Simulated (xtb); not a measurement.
C2H2N3 (SMILES C1=NC=N[N]1), doublet, geometry from GFN2-xTB, atoms displaced at random by about 0.06 Å a coordinate; GFN2-xTB (xtb).

Starting point, a job that works:

xtb was given this input:
```
$ xtb mol.xyz --gfn 2 --chrg 0 --uhf 1 --ohess --json

# file mol.xyz
7

C      0.93053392     0.29739343    -0.17927461
N      0.07408935     1.09680878     0.02740022
C     -1.16629664     0.43623542     0.19257491
N     -0.66036187    -0.86511772    -0.03000888
N      0.58341274    -1.02147529    -0.25378639
H      2.09146365     0.56133833    -0.36464861
H     -1.95720414     0.75582550     0.39269103
```

It converges to -13.97294 Eh.

Edit:
```diff
-$ xtb mol.xyz --gfn 2 --chrg 0 --uhf 1 --ohess --json
+$ xtb mol.xyz --gfn 3 --chrg 0 --uhf 1 --ohess --json
```

Predict the outcome of the edited job.

--gfn 3 names no method. The program accepts it and gives the same energy as the correct input, -13.97294 Eh, so here the slip does no harm.

Edit:
```diff
-$ xtb mol.xyz --gfn 2 --chrg 0 --uhf 1 --ohess --json
+$ xtb mol.xyz --gfn 2 --chrg 0 --uhf 1 --ohess --optimise --json
```

What does the program do after this edit?

An option is misspelt. The program ignores the option; the run is otherwise unchanged.

Edit:
```diff
-$ xtb mol.xyz --gfn 2 --chrg 0 --uhf 1 --ohess --json
+$ xtb mol.xyz --gfn 2 --chrg 0 --uhf 1 --ohess --iterations 3 --json
```

What happens when this is run?

--iterations 3 is too few SCF cycles. The run doesn't converge: `-1- scf: Self consistent charge iterator did not converge`.
